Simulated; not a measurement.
Problem. All-electron atom: Sg2+ in [Rn] 5f14 6d3 7s1 (the NIST ground configuration). Calculated with a radial shooting solver on a logarithmic mesh with Libxc functionals: scalar-relativistic Kohn-Sham, LDA (Slater exchange, Perdew-Wang correlation), spin-polarised, spherical densities, finite nucleus; open shells are filled with parallel spins first (spin-orbit coupling, left out, can overturn this in heavy ions); Fermi nuclear charge, rms radius 5.97 fm (estimated from 0.836 A^(1/3) + 0.57 fm). Some entries of the table are withheld. Estimate them.

orbital,occ.,eigenvalue (eV),<r> (bohr)
1s up,1,-165600.3,0.01088
1s down,1,-165600.3,0.01088
2s up,1,-32840.17,0.04561
2s down,1,-32840.09,0.04561
2p up,3,-25615.59,0.04466
2p down,3,-25615.52,0.04466
3s up,1,-8670.122,0.1184
3s down,1,-8670.087,0.1184
3p up,3,-6724.842,0.1263
3p down,3,-6724.807,0.1263
3d up,5,-5398.159,0.1160
3d down,5,-5398.106,0.1160
4s up,1,-2403.886,0.2532
4s down,1,-2403.820,0.2532
4p up,3,-1772.590,0.2798
4p down,3,-1772.523,0.2798
4d up,5,-1267.383,0.2888
4d down,5,-1267.307,0.2888
4f up,7,-776.4396,0.2763
4f down,7,-776.3694,0.2763
5s up,1,-597.1824,0.5056
5s down,1,-597.0434,0.5056
5p up,3,-390.0615,0.5792
5p down,3,-389.9273,0.5792
5d up,5,-211.3812,0.6617
5d down,5,-211.2226,0.6614
6s up,1,-109.3535,1.081
6s down,1,-108.5988,1.077
6p up,3,-59.1798,1.367
6p down,3,-57.7551,1.354
5f up,7,-48.1445,0.8641
5f down,7,-47.7273,0.8582
7s up,1,-22.9455,(1)
6d up,3,-21.3332,2.052
7s down,0,-20.6035,(2)
6d down,0,-19.0683,2.053

Solution. 
(1) 7s up <r> (bohr): 2.629
(2) 7s down <r> (bohr): 2.685

Cost: the run behind this needed 0.46 s of wall time on one thread (processor not recorded).
